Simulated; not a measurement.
Reactions of CH₅FOSSi (`O[SiH](S)CF`).

Calculated with an electronic-structure code (gas phase, PBE0-D4/def2-TZVP geometries, no zero-point term in ΔE). CCSD(T)/CBS is the MP2 limit (def2-TZVPP, def2-QZVPP) plus CCSD(T) − MP2 in def2-TZVPP, frozen cores. This one scheme is used for every species. DFT in def2-TZVPP. def2 core potentials past Kr. For I outer-core shells are correlated without core-valence functions, which leaves a few kJ/mol of doubt a bond. One conformer a species, not always the lowest.

| reaction | CCSD(T)/CBS(def2) (kcal/mol) |
| --- | --- |
| `O[SiH](S)CF` + CH₃SH → `CS[SiH](O)S` + `CF` | -20.0 |
| `O[SiH](S)CF` + H₂O → `OC[SiH](O)S` + H–F | -0.9 |
| `O[SiH](S)CF` → `CF` + `O[Si]S` | ? |
| `O[SiH](S)CF` + CH₃OH → `CO[SiH](O)S` + `CF` | -30.4 |
| `O[SiH](S)CF` + PH₃ → `O[SiH](P)S` + `CF` | -9.0 |
| `O[SiH](S)CF` + HI → `O[SiH](I)CF` + H₂S | -6.7 |
| `O[SiH](S)CF` → `O[SiH](F)CS` | -35.4 |
| `O[SiH](S)CF` + HI → `O[SiH](S)I` + `CF` | ? |
| `O[SiH](S)CF` → `OCF` + `[SiH]S` | 70.1 |
| `O[SiH](S)CF` → `[CH]F` + `O[SiH2]S` | ? |

(1) Fill in the missing values. (An estimate is asked.)

Largest T1 diagnostic: 0.018, for `[CH]F`.

Answers

(1) The calculation gave: `O[SiH](S)CF` → `CF` + `O[Si]S`: +30.6 kcal/mol; `O[SiH](S)CF` + HI → `O[SiH](S)I` + `CF`: -25.5 kcal/mol; `O[SiH](S)CF` → `[CH]F` + `O[SiH2]S`: +91.9 kcal/mol.

Wall-clock times of runs on species here (2 to 11 atoms): PBE0-D4/def2-TZVPP single point (21 runs), 0.15 to 4.7 s each; MP2/def2-QZVPP single point (10 runs), 4.3 to 29 s each. They ran on 2 to 4 threads of various AMD EPYC, Arm Neoverse and Intel Xeon processors (where recorded). Some hosts were shared with other jobs. The program was a development build.
